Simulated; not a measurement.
Start from `F[SiH2][CH2][GeH3]` and change one atom or group to get `F[SiH2]CS`.

PBE0-D4/def2-TZVP geometries, multiplicity 1. Each molecule was computed in one conformer, which needn't be the lowest.

Scalar relativity is left out up to krypton.

| property | `F[SiH2][CH2][GeH3]` |
| --- | --- |
| size of the dipole moment (B3LYP/def2-TZVPP) / D | 1.40 |
| HOMO–LUMO gap (B3LYP/def2-TZVPP) / eV | 8.52 |
| ideal-gas entropy at 298 K and 1 bar (rigid rotor, harmonic PBE0-D4/def2-TZVP) / J/(mol·K) | 362 |
| LUMO energy (B3LYP/def2-TZVPP) / eV | -0.17 |
| zero-point energy (PBE0-D4/def2-TZVP) / kJ/mol | 184.7 |
| LUMO energy (PBE/def2-TZVPP) / eV | -0.80 |

Task: What does the change do to each property? (An estimate is asked.)

Result: Computed: 
```csv
property,`F[SiH2]CS`,shift
size of the dipole moment (B3LYP/def2-TZVPP) / D,1.61,0.21
HOMO–LUMO gap (B3LYP/def2-TZVPP) / eV,6.52,-2.00
"ideal-gas entropy at 298 K and 1 bar (rigid rotor, harmonic PBE0-D4/def2-TZVP) / J/(mol·K)",325,-37
LUMO energy (B3LYP/def2-TZVPP) / eV,-0.21,-0.04
zero-point energy (PBE0-D4/def2-TZVP) / kJ/mol,149.5,-35.2
LUMO energy (PBE/def2-TZVPP) / eV,-0.86,-0.06
```

The zero-point energy changes by -35.2 kJ/mol with -6 modes. Dipoles are sizes alone; their direction can turn. Modes under 60 cm⁻¹, often nearly free rotors, make the harmonic entropy too high.

B3LYP here is the variant with VWN-RPA as its local correlation; programs differ in this.

Positive LUMOs are unbound, so they and the gaps depend on the basis.

Wall times of runs on species here (9 to 11 atoms): PBE0-D4/def2-TZVPP single point (2 runs), 2.7 to 3 s each; PBE0-D4/def2-TZVP relaxation (2 runs), 17 to 24 s each; PBE0-D4/def2-TZVP vibrational analysis (2 runs), 1.8 to 2.2 min each. They ran on 2 to 4 threads of AMD EPYC 7B13 (where recorded). Some hosts were shared, and the program was a development build.
